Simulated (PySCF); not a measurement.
## Polarisability and C₆ of Es(72+) (einsteinium, charge +72)

[Ar] 3d9, 2D determinant. Computed with PySCF 2.14 in an uncontracted even-tempered set (17 s from 23 bohr⁻², ratio 2.5; 13 p from 30 bohr⁻², ratio 2.5; 7 d from 30 bohr⁻², ratio 2.5; 4 f from 120 bohr⁻², ratio 2.7; 3 g from 180 bohr⁻², ratio 2.7), with the spin-free X2C one-electron Hamiltonian (Gaussian nucleus). Coupled (time-dependent) response in atomic units; α is the mean over directions.

```csv
method,mean α (bohr³),"α xx, yy, zz",C₆ (like pair),S(−4)
UHF,0.0003921,"0.0004299, 0.0004299, 0.0003164",2.070e-05,5.443e-08
PBE0,0.0003937,"0.0004318, 0.0004318, 0.0003176",2.077e-05,5.654e-08
```

S(−4) is the Cauchy moment in α(ω) = α(0) + S(−4) ω² + …

Spin-orbit coupling is absent.

α(iu) at UHF:

```
u (hartree)  α(iu) (bohr³)
          0      0.0003921
       20.0      0.0003740
       40.0      0.0003430
       80.0      0.0002944
        120      0.0002551
        160      0.0002197
        200      0.0001882
        300      0.0001281
        400      8.987e-05
        600      4.955e-05
       1000      2.105e-05
```

A single London oscillator, α(iu) = α/(1 + u²/ω²), gives C₆ = (3/4) ω α². Matching the computed C₆ needs ω = 4 × 2.070e-05 / (3 × 0.0003921²) = 180 hartree.

For an ion, C₆ is the dispersion term alone; charge-induced terms of lower order in 1/R come first.

The components differ because the open shell of this determinant is not spherical; for a pure term their mean is the scalar polarisability.

Spin-orbit coupling, absent here, splits the open shell strongly.
